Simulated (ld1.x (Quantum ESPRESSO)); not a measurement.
# PBE RRKJ dataset for molybdenum (Mo), fully relativistic all-electron reference.

| Quantity | Value |
| --- | --- |
| Element | molybdenum |
| Generator | ld1.x (Quantum ESPRESSO) 7.5 |
| Type | norm-conserving RRKJ (Kleinman–Bylander form) |
| Functional | PBE |
| Relativity | fully relativistic |
| Frozen core | [Kr] |
| Valence charge | 6 |
| Reference configuration | 4d6 5s0 5p0 |
| Partial waves | 5s (bound, empty): rc 2.70 bohr; 4d (bound): rc 1.60 bohr; 5p (bound, empty): rc 3.85 bohr |
| Local potential | the p channel |
| Core correction | none |

Open shells are filled in proportion to 2j + 1 (rel_dist='average').

All-electron outer shells of the reference configuration (PBE, scalar-relativistic, ld1.x):

| shell | level (eV) | outermost node (bohr) | outermost maximum (bohr) |
| --- | --- | --- | --- |
| 4s | -62.21 | 0.51 | 0.99 |
| 4p | -36.45 | 0.52 | 1.08 |
| 5s | -3.45 | 1.35 | 3.04 |
| 4d | -2.31 | 0.53 | 1.40 |
| 5p | -0.76 | 1.56 | 4.48 |

(1) Is a potential produced?

Answers

(1) No. ld1.x (Quantum ESPRESSO) 7.5 stopped with "compute_chi: n is too large": the Bessel-function wave could not be built (negative determinant in compute_phi), and the routine for χ then failed on it.

The calculation behind this lasted 0.17 s of wall time on one thread (processor not recorded).
